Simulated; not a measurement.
Basis-set extrapolation for `CC([SiH3])CCl` (PBE0-D4/def2-TZVP geometry, frozen core). Multiplicity 1, RHF reference.

```
                      def2-TZVPP   def2-QZVPP
                 HF  -867.341424  -867.368810
    MP2 correlation    -0.848772    -0.910587
CCSD(T) correlation    -0.953263      not run
```

Energies in hartree. Use E(X) = E(∞) + A·exp(−7.88·√X) for Hartree–Fock and E(X) = E(∞) + B·X^(−2.97) for correlation, with X = 3 and 4, and add CCSD(T) minus MP2 of the smaller set to the MP2 limit.

Q: What is the CCSD(T) energy at the basis-set limit?

A: HF limit: -867.368810 + (-0.027386) × 0.13774 = -867.37258. MP2 limit: -0.910587 + (-0.061815) × 0.74074 = -0.95638. Higher-order term: -0.953263 − (-0.848772) = -0.10449. Total: -868.43345 hartree, 364.3 kJ/mol below CCSD(T)/def2-TZVPP.

Wall times of runs on this molecule (14 atoms): PBE0-D4/def2-TZVPP single point, 3.8 s; CCSD(T)/def2-TZVPP single point, 11 min. They ran on 4 threads of Arm Neoverse V2. The hosts were shared with other jobs. The program was a development build.
